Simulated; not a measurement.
Values are calculated unless marked as measured or tabulated.
Lv, configuration [Rn] 5f14 6d10 7s2 7p4 (a chosen configuration; the ground configuration is not known). Code: a radial shooting solver on a logarithmic mesh with Libxc functionals. Model: scalar-relativistic Kohn-Sham, r2SCAN, spin-polarised, spherical densities, finite nucleus; open shells are filled with parallel spins first (spin-orbit coupling, left out, can overturn this in heavy ions); meta-GGA in the generalised Kohn-Sham scheme; Fermi nuclear charge, rms radius 6.12 fm (estimated from 0.836 A^(1/3) + 0.57 fm).

Normalised radial functions P(r) = r R(r), r in bohr:

r	7s up	7s down
0.002146	0.0883	0.0912
0.003468	0.0854	0.0882
0.005604	0.0601	0.0620
0.009057	0.0024	0.0025
0.01464	-0.0785	-0.0810
0.02365	-0.1225	-0.1265
0.03823	-0.0300	-0.0310
0.06178	0.1510	0.1559
0.09984	0.0589	0.0608
0.1613	-0.2284	-0.2358
0.2607	0.1273	0.1315
0.4214	0.1709	0.1761
0.681	-0.4544	-0.4688
1.101	0.2438	0.2540
1.779	0.8484	0.8616
2.874	0.4363	0.4155
4.645	0.0708	0.0617
7.507	0.0023	0.0020

7s up: eigenvalue -22.569 eV, 6 radial nodes at r = 0.00920, 0.0414, 0.109, 0.234, 0.472, 0.988 bohr, <r> = 1.98 bohr, 90 % of the charge inside 2.86 bohr. 7s down: eigenvalue -21.516 eV, 6 radial nodes at r = 0.00920, 0.0414, 0.109, 0.234, 0.472, 0.987 bohr, <r> = 1.94 bohr, 90 % of the charge inside 2.79 bohr.

Run time: the calculation behind this took 0.36 s of wall time on one thread (processor not recorded).
